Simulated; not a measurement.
def2 core potentials replace the inner electrons of Sn. The geometry is a symmetric top (two equal second moments of its nuclear charge) and had no frequency check at the DFT level, so a distortion to lower symmetry isn't ruled out.

B3LYP has the VWN-RPA correlation part, as in Gaussian. 

Cartesian coordinates (Å):
SMILES: F[C](F)(F)[Sn]([Cl])([Cl])[Cl]
```xyz
8

F      1.8008    -0.1738    -1.0656
C      1.2219    -0.0749     0.1247
F      1.6895     1.0069     0.7352
F      1.5467    -1.1418     0.8443
Sn    -0.9706     0.0594    -0.0990
Cl    -1.5314     1.9331    -1.3507
Cl    -1.7802    -1.8316    -1.1760
Cl    -1.9769     0.2227     1.9872
```
Charge 0, multiplicity 1.

Problem. What is the computed HOMO, total energy and HOMO–LUMO gap (B3LYP-D3(BJ)/def2-TZVP // PBE0-D3(BJ)/def2-SVP)?

Solution. 
```
Property               Value
-------------  -------------
HOMO                -9.19 eV
total energy   -1932.9902 Ha
HOMO–LUMO gap        5.91 eV
```
